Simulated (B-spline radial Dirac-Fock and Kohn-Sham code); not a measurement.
## K-line shifts caused by a second vacancy in Mt

System: the Mt atom, configuration [Rn] 5f14 6d7 7s1 7p1 (an excited configuration).

Calculated with a B-spline atomic structure program, using Dirac-Fock ΔSCF + Breit + QED. Each two-hole energy is an average over J within one jj subconfiguration, not an observable level; in light atoms, where LS coupling holds, the j-resolved values are not observed lines, and for a K spectator the Kα1 hypersatellite is nearly forbidden. Electron correlation is not included.

Lines without a spectator: Kα2 (K-L2) 142596.3 eV, Kα1 (K-L3) 151771.6 eV, Kβ3 (K-M2) 168214.0 eV, Kβ1 (K-M3) 170433.2 eV. Shifts in eV with one spectator hole (a dash: not computed, or left out as unreliable):

```
spectator hole      Kα2      Kα1      Kβ3      Kβ1
        K (1s)  +2018.5  +2401.4  +2678.1  +2771.8
    L2 (2p1/2)   +293.1   +501.8        –   +710.0
    L3 (2p3/2)   +118.9   +171.2   +368.2        –
    M2 (3p1/2)        –    +91.5   +136.6   +167.1
    M3 (3p3/2)    -43.3        –    +73.4    +82.2
    M4 (3d3/2)    -64.8    +5.07        –        –
    M5 (3d5/2)    -46.8    +5.80        –        –
```
